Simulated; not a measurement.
Species: Bk3+. Configuration: [Rn] 5f8.

All-electron calculation, scalar-relativistic Kohn-Sham, LDA (Slater exchange, Perdew-Zunger correlation), spin-unpolarised, spherical densities, point nucleus. Program: a radial shooting solver on a logarithmic mesh with Libxc functionals.

Energy parts (Ry):
part                        energy
total                  -64120.4063
kinetic                 77425.9970
electron-nucleus      -164019.7473
Hartree                 23480.9704
exchange-correlation    -1007.6265

Orbitals (lengths in bohr, moments of r in powers of bohr; r(90%) holds 90 % of the orbital's charge):
orbital	occ.	eigenvalue (Ry)	r(90%)	<r^4>
1s	2	-9724.220	0.0234	1.463e-07
2s	2	-1857.736	0.0827	0.00001951
2p	6	-1511.439	0.0819	0.00001888
3s	2	-478.4749	0.201	0.0006873
3p	6	-383.6570	0.213	0.0008580
3d	10	-308.5142	0.200	0.0006670
4s	2	-127.1326	0.420	0.01352
4p	6	-96.25901	0.460	0.01938
4d	10	-67.69022	0.487	0.02394
4f	14	-38.23046	0.495	0.02528
5s	2	-30.54380	0.846	0.2263
5p	6	-20.71915	0.965	0.3810
5d	10	-11.08417	1.14	0.7459
6s	2	-6.08602	1.86	5.258
6p	6	-3.73713	2.33	12.84
5f	8	-2.35569	1.85	5.314
7s	0	-1.74366	4.23	139.8
6d	0	-1.72686	3.47	61.47

The highest occupied level is 5f at -32.051 eV. The density falls to 0.001 e/bohr^3 at r = 3.40 bohr.

Run time: the run behind this took 0.22 s (wall time) on one thread (processor not recorded).
